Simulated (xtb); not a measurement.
Br3Pb (SMILES [Br][Pb-]([Br])[Br]), charge -1, singlet, at a GFN2-xTB geometry (such geometries of metal compounds can be far from the true shape). Base run: GFN2-xTB run with xtb.

The xtb input:
```
$ xtb mol.xyz --gfn 2 --chrg -1 --uhf 0 --json

# file mol.xyz
4

Pb     0.00381371    -0.00015158     0.64375725
Br     0.60057734    -2.35520043    -0.50687391
Br     1.73497476     1.70048433    -0.51263926
Br    -2.34448708     0.65507125    -0.48871810
```

The base run was repeated with changes; each row names its change, and settings that it needs were set with it.

```tsv
change	ΔE vs base (kcal/mol)	SCF cycles
base	0.000	11
charge = 0; multiplicity = 2	215.3	16
charge = 1; multiplicity = 1	551.8	22
charge = -2; multiplicity = 2	26.53	11
charge = -1; multiplicity = 3	130.0	18
charge = -1; multiplicity = 5	334.8	21
charge = 0; multiplicity = 4	352.8	18
```

All states are at the same geometry, so the differences are vertical. In GFN-xTB differences between charges lack an empirical shift and aren't ionisation energies, and spin states lack spin polarisation.
